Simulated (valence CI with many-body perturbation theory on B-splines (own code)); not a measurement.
Level structure of Cm65+

Calculated by valence CI with perturbative core correlation (CI+MBPT): three valence electrons over a frozen Dirac-Fock core [Ar] 3d10, radial functions for each j: 11 s, 11 p, 10 d, 8 f, 5 g, 2 h, with the one-electron correlation potential Σ1 (screened to all orders), the two-electron term Σ2, the three-electron term Σ3, Breit, model QED; selected single and double excitations, second order for the rest, scaled by the run's own slope (own B-spline code, finite nucleus).

No measured spectrum was set against this ion. As an estimate, large intervals hold to a few tenths of a per cent, small ones and those within an open d or f shell to about a per cent.

Levels 1 to 45 of 172, with energies above the lowest level, (4s^2 4p1/2) J=1/2. "Leading %" is the weight of the configuration and term that name the level; weights of strongly mixed levels are sums over their largest components and can fall short. In the jj column 3d3/2^4 stands for four electrons in 3d with j = 3/2. Lifetimes count E1, E2, E3, M1 and M2 decay at the calculated energies, and are blank where another channel may lead or the interval is too uncertain; long ones can be off by a factor of two.

| No. | Configuration | Term | J | E (eV) | Leading % | g | Leading jj | Lifetime |
| --- | --- | --- | --- | --- | --- | --- | --- | --- |
| 1 | 4s2 4p | 2P° | 1/2 | 0.0 | 100 | 0.651 | 4s^2 4p1/2 (100 %) |  |
| 2 | 4s 4p2 | 4P | 1/2 | 160.1 | 49 | 2.063 | 4s 4p1/2^2 (100 %) | 12.4 ps |
| 3 | 4s2 4p | 2P° | 3/2 | 399.1 | 99 | 1.324 | 4s^2 4p3/2 (99 %) | 1.22 ns |
| 4 | 4s 4p2 | 4P | 3/2 | 538.3 | 88 | 1.626 | 4s 4p1/2 4p3/2 (100 %) | 16.9 ps |
| 5 | 4s 4p2 | 2D | 5/2 | 551.1 | 63 | 1.332 | 4s 4p1/2 4p3/2 (99 %) | 28.9 ps |
| 6 | 4s 4p2 | 2D | 3/2 | 567.8 | 57 | 1.007 | 4s 4p1/2 4p3/2 (95 %) | 264 fs |
| 7 | 4s 4p2 | 2P | 1/2 | 570.4 | 68 | 1.289 | 4s 4p1/2 4p3/2 (99 %) | 151 fs |
| 8 | 4s2 4d | 2D | 3/2 | 643.1 | 95 | 0.801 | 4s^2 4d3/2 (95 %) | 109 fs |
| 9 | 4s2 4d | 2D | 5/2 | 720.8 | 98 | 1.194 | 4s^2 4d5/2 (98 %) | 957 fs |
| 10 | 4p3 | 2P° | 3/2 | 726.9 | 46 | 1.312 | 4p1/2^2 4p3/2 (94 %) | 365 fs |
| 11 | 4s 4p 4d | 4F° | 3/2 | 769.9 | 76 | 0.511 | 4s 4p1/2 4d3/2 (98 %) | 3.34 ps |
| 12 | 4s 4p 4d | 4F° | 5/2 | 782.1 | 40 | 1.017 | 4s 4p1/2 4d3/2 (99 %) | 11.1 ps |
| 13 | 4s 4p 4d | 4D° | 1/2 | 801.0 | 54 | 0.418 | 4s 4p1/2 4d3/2 (100 %) | 115 fs |
| 14 | 4s 4p 4d | 2P° | 3/2 | 804.6 | 31 | 1.250 | 4s 4p1/2 4d3/2 (95 %) | 97.4 fs |
| 15 | 4s 4p 4d | 4P° | 5/2 | 861.9 | 39 | 1.358 | 4s 4p1/2 4d5/2 (100 %) | 983 fs |
| 16 | 4s 4p 4d | 4F° | 7/2 | 871.7 | 38 | 1.234 | 4s 4p1/2 4d5/2 (98 %) | 1.18 ps |
| 17 | 4s 4p 4d | 2F° | 5/2 | 880.2 | 51 | 1.032 | 4s 4p1/2 4d5/2 (98 %) | 1.06 ps |
| 18 | 4s 4p 4d | 2P° | 3/2 | 882.5 | 39 | 1.113 | 4s 4p1/2 4d5/2 (96 %) | 653 fs |
| 19 | 4s 4p2 | 4P | 5/2 | 944.5 | 63 | 1.443 | 4s 4p3/2^2 (99 %) | 586 fs |
| 20 | 4p2 4d | 2D | 3/2 | 953.7 | 42 | 0.782 | 4p1/2^2 4d3/2 (99 %) | 3.38 ps |
| 21 | 4s2 4f | 2F° | 5/2 | 968.8 | 99 | 0.849 | 4s^2 4f5/2 (99 %) | 1.51 ps |
| 22 | 4s 4p2 | 2S | 1/2 | 968.9 | 68 | 1.951 | 4s 4p3/2^2 (99 %) | 212 fs |
| 23 | 4s 4p2 | 2P | 3/2 | 973.4 | 59 | 1.192 | 4s 4p3/2^2 (99 %) | 103 fs |
| 24 | 4s2 4f | 2F° | 7/2 | 994.4 | 98 | 1.136 | 4s^2 4f7/2 (98 %) | 2.14 ps |
| 25 | 4p2 4d | 2D | 5/2 | 1043.5 | 35 | 1.189 | 4p1/2^2 4d5/2 (97 %) | 1.01 ps |
| 26 | 4s 4p 4f | 4G | 5/2 | 1108.7 | 66 | 0.704 | 4s 4p1/2 4f5/2 (99 %) | 1.22 ps |
| 27 | 4s 4p 4f | 4G | 7/2 | 1118.9 | 40 | 0.995 | 4s 4p1/2 4f5/2 (97 %) | 1.38 ps |
| 28 | 4p3 | 4S° | 3/2 | 1119.9 | 54 | 1.445 | 4p1/2 4p3/2^2 (98 %) | 113 fs |
| 29 | 4p3 | 2D° | 5/2 | 1121.7 | 92 | 1.181 | 4p1/2 4p3/2^2 (92 %) | 166 fs |
| 30 | 4s 4p 4f | 2D | 5/2 | 1125.4 | 29 | 1.060 | 4s 4p1/2 4f5/2 (98 %) | 1.30 ps |
| 31 | 4s 4p 4f | 4F | 3/2 | 1126.2 | 49 | 0.645 | 4s 4p1/2 4f5/2 (99 %) | 1.08 ps |
| 32 | 4p3 | 2P° | 1/2 | 1133.4 | 94 | 0.656 | 4p1/2 4p3/2^2 (94 %) | 143 fs |
| 33 | 4s 4p 4f | 4D | 7/2 | 1136.4 | 38 | 1.220 | 4s 4p1/2 4f7/2 (99 %) | 2.29 ps |
| 34 | 4s 4p 4f | 2G | 9/2 | 1146.9 | 40 | 1.182 | 4s 4p1/2 4f7/2 (99 %) | 2.50 ps |
| 35 | 4s 4p 4f | 2G | 7/2 | 1150.4 | 44 | 1.055 | 4s 4p1/2 4f7/2 (98 %) | 2.10 ps |
| 36 | 4s 4p 4f | 2D | 5/2 | 1152.6 | 42 | 1.062 | 4s 4p1/2 4f7/2 (95 %) | 1.63 ps |
| 37 | 4s 4p 4d | 4D° | 3/2 | 1181.3 | 44 | 1.281 | 4s 4p3/2 4d3/2 (99 %) | 143 fs |
| 38 | 4s 4p 4d | 4P° | 1/2 | 1181.6 | 83 | 2.229 | 4s 4p3/2 4d3/2 (99 %) | 160 fs |
| 39 | 4s 4p 4d | 4D° | 5/2 | 1182.1 | 45 | 1.229 | 4s 4p3/2 4d3/2 (95 %) | 124 fs |
| 40 | 4s 4p 4d | 4F° | 7/2 | 1187.8 | 42 | 1.220 | 4s 4p3/2 4d3/2 (96 %) | 158 fs |
| 41 | 4s 4p 4d | 2D° | 3/2 | 1205.2 | 60 | 0.979 | 4s 4p3/2 4d3/2 (95 %) | 79.3 fs |
| 42 | 4s 4p 4d | 2F° | 5/2 | 1212.6 | 65 | 0.952 | 4s 4p3/2 4d3/2 (96 %) | 68.3 fs |
| 43 | 4s 4p 4d | 2P° | 1/2 | 1213.9 | 70 | 0.582 | 4s 4p3/2 4d3/2 (95 %) | 68.5 fs |
| 44 | 4s 4p 4d | 4F° | 9/2 | 1245.9 | 100 | 1.324 | 4s 4p3/2 4d5/2 (100 %) | 2.80 ns |
| 45 | 4s 4p 4d | 2D° | 5/2 | 1262.3 | 45 | 1.351 | 4s 4p3/2 4d5/2 (99 %) | 522 fs |

The ionisation energy to 4s2 1S_0 of the next ion comes out as 4884.1 eV (NIST: 4880 ± 30 eV (theoretical)). All 172 levels together are meant to be complete up to 1855.3 eV.

Run time: the calculation behind this took 1.9 min of wall time on one thread of Arm Neoverse V1. The host was shared with other jobs.
